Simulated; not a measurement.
A set of 12 reactions (group exchange), with CCSD(T)/CBS values in kJ/mol:

```csv
reaction,ΔE
`CCCCCCC=O` + `CCCCO` → `CCCCCCCCCCO` + `C=O`,38.4
`F[SiH2]C[SiH](F)F` + `C[SiH3]` → `F[SiH2]C[SiH3]` + `C[SiH](F)F`,-2.0
`C[SiH2][SiH](Cl)Cl` + `B[SiH2]B` → `B[SiH](B)[SiH2]C` + `Cl[SiH2]Cl`,-16.2
`[SiH3][GeH2][SiH2]Cl` + `[SiH3][GeH3]` → `[SiH3][GeH2][SiH2][SiH2][GeH3]` + HCl,72.7
`[CH3][SbH][SeH]` + `FC[SiH3]` → `FC[SiH2][SeH]` + `[CH3][SbH2]`,13.6
`C[N]([SiH3])[InH2]` + `NCF` → `N[CH](F)[InH2]` + `CN[SiH3]`,82.4
`C[Se][SiH2]F` + BH₃ → `B[Se][SiH2]F` + CH₄,-155.7
`F[SiH2]C[SiH](F)F` + `CF` → `C[SiH](F)F` + `FC[SiH2]F`,30.5
`[SiH3]C1(Cl)O[SiH2]1` + `C1O[SiH2][SiH2]1` → `[SiH3][SiH]1CO[SiH2]1` + `ClC1O[SiH2]1`,-8.8
`CB(Br)C=S` + `[SnH4]` → `C[B](Br)[SnH3]` + `C=S`,19.6
`F[SiH2]C[SiH](F)F` + `FC1CCOC1` → `F[SiH2]C[SiH2]F` + `F[C@H]1COC[C@@H]1F`,240.4
`C[Se][SiH2]F` + `BC` → `CB[Se]C` + `F[SiH3]`,-41.2
```

Program: an electronic-structure code. Geometries: PBE0-D4/def2-TZVP. ΔE: electronic, gas phase. CCSD(T)/CBS adds triple-zeta CCSD(T) − MP2 to the extrapolated MP2 energy (def2 sets, frozen cores). This one scheme is used for every species. DFT in def2-TZVPP. B3LYP here is the variant with VWN-RPA as its local correlation; programs differ in this. def2 core potentials past Kr. For Br, Ge, In, Sb, Se, Sn outer-core shells are correlated without core-valence functions, which leaves a few kJ/mol of doubt a bond. Scalar relativity is left out up to krypton. One conformer a species, not always the lowest.

(1) Give the mean, mean absolute and largest difference (level minus CCSD(T)/CBS, kJ/mol) for: PBE-D4, r2SCAN-D4, ωB97X-V, ωB97M-V, B2PLYP, PBE, PBE0, B3LYP, HF/def2-TZVPP, CCSD(T)/def2-TZVPP, HF/def2-QZVPP, MP2/def2-QZVPP, MP2/CBS(def2), CCSD/CBS(def2). (Estimate.)

The largest T1 diagnostic in the set is 0.016, for `C=S` (customary mark 0.02).

CCSD(T)/CBS is a level of theory with its own doubt, and the functionals carry their triple-zeta basis error, so these figures describe this set and don't rank the functionals.

## Answers

(1) The program gave:
| level | mean | mean absolute | largest |
| --- | --- | --- | --- |
| PBE-D4 | -5.3 | 8.4 | -17.2 |
| r2SCAN-D4 | -1.4 | 5.8 | 14.9 |
| ωB97X-V | -0.5 | 5.8 | -13.2 |
| ωB97M-V | 0.1 | 5.1 | -13.7 |
| B2PLYP | 1.4 | 4.4 | 11.6 |
| PBE | -4.7 | 9.1 | -19.9 |
| PBE0 | -2.7 | 6.9 | -16.5 |
| B3LYP | 1.0 | 7.9 | 19.5 |
| HF/def2-TZVPP | 7.8 | 10.7 | 32.7 |
| CCSD(T)/def2-TZVPP | -1.5 | 2.8 | -7.4 |
| HF/def2-QZVPP | 8.4 | 10.7 | 34.3 |
| MP2/def2-QZVPP | 2.1 | 3.4 | 9.9 |
| MP2/CBS(def2) | 2.6 | 3.5 | 10.8 |
| CCSD/CBS(def2) | 1.1 | 1.8 | 4.7 |

Wall times of runs on species here (2 to 33 atoms): PBE-D4/def2-TZVPP single point (44 runs), 0.25 to 6 s each on 2 to 10 threads, plus one NVIDIA H100 GPU for 3 of the runs; wB97X-V/def2-TZVPP single point (44 runs), 0.6 to 28 s each on 2 to 10 threads, plus one NVIDIA H100 GPU for 3 of the runs; MP2/def2-QZVPP single point (34 runs), 4.7 to 47 s each on 2 to 10 threads, plus one NVIDIA H100 GPU for 3 of the runs; PBE0-D4/def2-TZVP vibrational analysis (38 runs), 1.5 s to 5.5 min each on 2 to 4 threads. They ran on various AMD EPYC, Arm Neoverse and Intel Xeon processors (where recorded). Some hosts and some GPUs were shared, so the times are rough. The program was a development build.
